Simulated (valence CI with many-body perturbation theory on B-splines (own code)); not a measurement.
# Th LVIII: key properties

Calculated by relativistic CI+MBPT: five valence electrons over a frozen Dirac-Fock core [Ar] 3d10, radial functions for each j: 9 s, 9 p, 8 d, 6 f, 3 g, 1 h, with the one-electron correlation potential Σ1 (screened to all orders), the two-electron term Σ2, the three-electron term Σ3, Breit, model QED; selected single and double excitations, second order for the rest, scaled by the run's own slope (own B-spline code, finite nucleus).

The last digits are not significant, and no measured levels were compared; by estimate large intervals hold to a few tenths of a per cent, small ones and those within an open d or f shell to about a per cent. Among the levels kept, up to 620 cm⁻¹ of a level comes from second order outside the variational space, and about a tenth of that is noise between levels of different J, which matters for small intervals.

Levels are named by their leading jj configuration (3d3/2^4 stands for four electrons in 3d with j = 3/2), which in mixed levels can hold well under half, so a name can repeat and another be missing.

Rates and lifetimes use the calculated energies. Strong lines usually hold to 10 to 20 %, long lifetimes can be off by a factor of two.

(1) What is the ground level?

(2) What are the static dipole polarisabilities of the lowest levels?

(3) What is the ionisation energy?

(4) Where does the other parity begin?

(5) Among levels below 650.51 eV, which E1 lines absorb most strongly from the ground level?

Answers

(1) (4s^2 4p1/2^2 4p3/2) J=3/2, composition 48 % 4s²4p³ ²P° + 27 % 4s²4p³ ²D° + 24 % 4s²4p³ ⁴S°, g = 1.341.

(2) (4s^2 4p1/2^2 4p3/2) J=3/2 0.0115 (tensor 0.00064) bohr³, of which the core gives 0.000779.

(3) 3595.6 eV; NIST lists 3593 ± 6 eV (theoretical).

(4) At (4s^2 4p1/2^2 4d3/2) J=3/2, 212.56 eV.

(5) to (4s^2 4p1/2 4p3/2 4d3/2) J=5/2 at 2.460 nm, f = 0.793; to (4s^2 4p1/2 4p3/2 4d3/2) J=3/2 at 2.447 nm, f = 0.721; to (4s 4p1/2^2 4p3/2^2) J=3/2 at 2.875 nm, f = 0.308.

Time and hardware: the calculation behind this took 57 s on one thread of Intel Xeon 6975P-C (Granite Rapids). The host was shared, so the time is rough.
